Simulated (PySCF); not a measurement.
Species: C₅H₁₄As₂.
Bonds: C1–C2, C2–As3, As3–C4, C4–C5, C5–As6, As6–C7. Hydrogens: H8, H9, H10 on C1; H11, H12 on C2; H13 on As3; H14, H15 on C4; H16, H17 on C5; H18 on As6; H19, H20, H21 on C7.

Computed by this run: PBE0-D3(BJ)/def2-SVP geometry optimisation, gas phase in PySCF; density fitting, grid level 1; the optimiser is geomeTRIC in internal coordinates, started from a GFN2-xTB structure with every atom displaced at random (about 0.01 Å).

Step 0: E = -127056.1708 eV
```
atom  x, y, z in Å  |  force x, y, z in eV/Å
C1     -2.9928   -0.3164   -0.9954   -0.893   1.481   0.710
C2     -2.5281   -0.4630    0.4294    0.181   0.042   0.078
As3    -1.5669    1.1558    1.0541    0.260   0.095  -0.463
C4      0.1610    0.9868   -0.0049   -1.644  -0.942  -0.185
C5      0.7491   -0.4052   -0.0327    0.849   1.088   0.675
As6     2.5378   -0.3689   -0.9031   -0.004  -0.020   0.055
C7      3.5424    0.4423    0.5971   -1.911   0.349   0.044
H8     -3.6149    0.6097   -1.0928    0.223  -0.456  -0.045
H9     -3.6099   -1.1418   -1.2958   -0.452  -0.800  -0.407
H10    -2.1758   -0.1934   -1.6772    0.825  -0.068  -0.741
H11    -3.3876   -0.6065    1.1060    0.098   0.057   0.036
H12    -1.8859   -1.3450    0.5252    0.125  -0.154   0.170
H13    -1.0003    0.4579    2.2599    0.192  -0.106   0.449
H14     0.8168    1.7117    0.4302    0.692   0.769   0.429
H15    -0.0915    1.3097   -1.0225    0.057   0.235  -0.134
H16     0.1164   -1.0836   -0.5660   -0.557  -0.737  -0.586
H17     0.8662   -0.7696    0.9961    0.064  -0.217   0.069
H18     2.8487   -1.7852   -0.4747    0.155  -0.331  -0.046
H19     3.1622    0.0822    1.5607   -0.017  -0.028   0.092
H20     4.5679    0.2151    0.5208    1.715  -0.385  -0.224
H21     3.4142    1.5297    0.5495    0.043   0.126   0.027
```

Question: Estimate the geometry and energy of step 1. (The exact step hangs on the optimiser's Hessian estimate; all steps are aligned on step 0, rigid shifts and turns removed.)

Answer: E = -127056.3455 eV, largest force 0.581 eV/Å
```
atom  x, y, z in Å  |  force x, y, z in eV/Å
C1     -2.9927   -0.2741   -1.0351    0.062  -0.113  -0.182
C2     -2.5250   -0.4508    0.3978   -0.013  -0.027   0.093
As3    -1.5775    1.1456    1.0816    0.095  -0.114   0.151
C4      0.1183    0.9569    0.0707    0.250   0.360   0.210
C5      0.7532   -0.4151    0.0463   -0.220  -0.318  -0.192
As6     2.5033   -0.4325   -0.8886   -0.002  -0.057   0.010
C7      3.5221    0.4712    0.5301    0.563  -0.138  -0.042
H8     -3.6188    0.6220   -1.1491   -0.048   0.089   0.002
H9     -3.5969   -1.1371   -1.3694    0.098   0.075   0.021
H10    -2.1461   -0.1702   -1.7404   -0.105  -0.039   0.111
H11    -3.3864   -0.5951    1.0698    0.002  -0.007   0.002
H12    -1.8843   -1.3394    0.5075   -0.024   0.005  -0.010
H13    -1.0336    0.4586    2.3520   -0.104   0.092  -0.190
H14     0.7949    1.7103    0.5354   -0.191  -0.245  -0.154
H15    -0.0797    1.3231   -0.9485   -0.015   0.024  -0.062
H16     0.1054   -1.1346   -0.4966    0.165   0.153   0.142
H17     0.8920   -0.8090    1.0648    0.003   0.000   0.035
H18     2.8717   -1.8569   -0.4464   -0.041   0.127  -0.015
H19     3.2081    0.1450    1.5301   -0.030  -0.003   0.060
H20     4.6050    0.2459    0.4089   -0.412   0.101   0.018
H21     3.3956    1.5585    0.4432   -0.034   0.035  -0.010
```

The energy changes by -0.1747 eV. The first-order estimate −F·Δx gives -0.4501 eV and the mean of the old and new forces, exact on a quadratic surface, -0.1819 eV. The step makes an angle of 75° with the force vector and moves no atom by more than 0.122 Å.

What follows is the cost of the whole optimisation. The run took 11 min wall, 8.4 min CPU on an Intel Xeon at 2.50 GHz with one thread, shared host with 64 logical CPUs at a one-minute load of 63, and the process peaked at 1.1 GiB of memory.
